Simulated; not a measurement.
Reactions of `CS[S][SnH3]`.

Calculated with an electronic-structure code (gas phase, PBE0-D4/def2-TZVP geometries, no zero-point term in ΔE). CCSD(T)/CBS is the MP2 limit (def2-TZVPP, def2-QZVPP) plus CCSD(T) − MP2 in def2-TZVPP, frozen cores. This one scheme is used for every species, atoms too. Functionals use def2-TZVPP. Open shells (•) are unrestricted, without spin–orbit coupling. Spin–orbit coupling would lower the free atoms: a little for C, S; strongly for Sn. Elements past krypton have def2 core potentials. Bonds to Sn are less sure, by a few kJ/mol each and by 10 to 20 or more in all where they break to atoms, as the def2 sets lack core-valence functions. Each species was taken in one conformer, which may not be the lowest.

| reaction | HF/CBS(def2) (kcal/mol) | B2PLYP (kcal/mol) | ωB97M-V (kcal/mol) | PBE-D4 (kcal/mol) |
| --- | --- | --- | --- | --- |
| `CS[S][SnH3]` + `CC=N` → `C[C](=N)[SnH3]` + `CSS` | 22.9 | 20.2 | 20.2 | 19.7 |
| `CS[S][SnH3]` + `[SiH3]S` → `[SiH3][S][SnH3]` + `CSS` | -2.4 | -1.3 | -1.6 | -1.0 |
| `CS[S][SnH3]` + `OBO` → `OB[O][SnH3]` + `CSS` | 5.2 | 7.0 | 7.5 | 9.6 |
| `CS[S][SnH3]` + `CBCl` → `ClB[CH2][SnH3]` + `CSS` | 15.3 | 13.6 | 13.3 | 13.9 |
| `CS[S][SnH3]` → `CS[S]`• + `[SnH3]`• | 36.4 | 51.2 | 55.5 | 52.6 |
| `CS[S][SnH3]` + `NCF` → `FC[NH][SnH3]` + `CSS` | 16.4 | 16.3 | 16.5 | 17.9 |
| `CS[S][SnH3]` → C• + 6 H• + 2 S• + Sn• | 491.6 | 685.2 | 703.3 | 708.7 |
| `CS[S][SnH3]` + `C=C(F)NC` → `C=C(F)[NH][SnH3]` + `CSSC` | 5.5 | 5.0 | 4.9 | 6.4 |
| `CS[S][SnH3]` + H₂O → `[OH][SnH3]` + `CSS` | 8.1 | 9.9 | 11.0 | 12.4 |
| `CS[S][SnH3]` + `CCOBO` → `OB[O][SnH3]` + `CCSSC` | -1.6 | -3.5 | -3.5 | -2.6 |

Q: Give the CCSD(T)/CBS values in the same order. (An estimate is asked.)

A: The calculation gave: 20.7, -1.4, 7.9, 13.2, 59.4, 16.9, 703.4, 5.2, 12.7, -4.3 kcal/mol.

Largest T1 diagnostic: 0.022, for `CS[S]`•.

Wall times of runs on species here (3 to 13 atoms): PBE-D4/def2-TZVPP single point (21 runs), 0.25 to 8 s each; B97M-V/def2-TZVPP single point (14 runs), 0.55 to 25 s each; wB97M-V/def2-TZVPP single point (21 runs), 0.55 to 32 s each; PBE0-D4/def2-TZVP relaxation (21 runs), 0.8 to 75 s each; PBE0-D4/def2-TZVP vibrational analysis (14 runs), 0.8 s to 9.3 min each; CCSD(T)/def2-TZVPP single point (21 runs), 0.3 s to 6 min each. They ran on 2 to 4 threads of various AMD EPYC, Arm Neoverse and Intel Xeon processors (where recorded). Some hosts were shared, and the program was a development build.
